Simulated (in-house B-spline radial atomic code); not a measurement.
# Ionising Ts with different functionals

Computed with a radial B-spline atomic code at the basis-set limit: scalar-relativistic (spin-free X2C) Hamiltonian, Fermi nucleus of rms radius 6.1289 fm, spin-polarised at highest spin, spherical fractional occupations for the functionals, and exact exchange of hybrids averaged over the configuration. The ionisation energy is the difference of two self-consistent energies, [Rn] 5f14 6d10 7s2 7p5 → [Rn] 5f14 6d10 7s2 7p4, without Breit or QED terms; ε is the level of the shell that loses the electron (its least bound occupied spin orbital). There is no spin-orbit coupling in this Hamiltonian.

```csv
method,rung,ΔSCF (eV),-ε(7p) (eV)
PBE0,global hybrid,9.30,6.90
B3LYP,global hybrid,9.43,6.77
TPSSh,global hybrid,9.29,6.33
BHandHLYP,global hybrid,9.24,7.75
r2SCAN0,global hybrid,?,?
B97-1,global hybrid,9.28,6.67
HSE06,range-separated hybrid,?,?
wB97X,range-separated hybrid,9.35,9.05
CAM-B3LYP,range-separated hybrid,9.39,8.16
LC-wPBE,range-separated hybrid,9.22,9.31
```

Problem. What does r2SCAN0 give?

Solution. ΔSCF 9.30 eV, and -ε(7p) = 6.99 eV.

Problem. What does HSE06 give?

Solution. ΔSCF 9.35 eV, and -ε(7p) = 6.53 eV.

Problem. Among the functionals, which spreads more, the ΔSCF values or the orbital energies?

Solution. The orbital energies: ΔSCF values span about 0.21 eV and the orbital energies 2.97 eV; here energy differences depend much less on the functional than eigenvalues do.

Run times: 10 timed runs behind this took 1.5 to 15 s of wall time each (median 2 s), on one thread (processor not recorded).
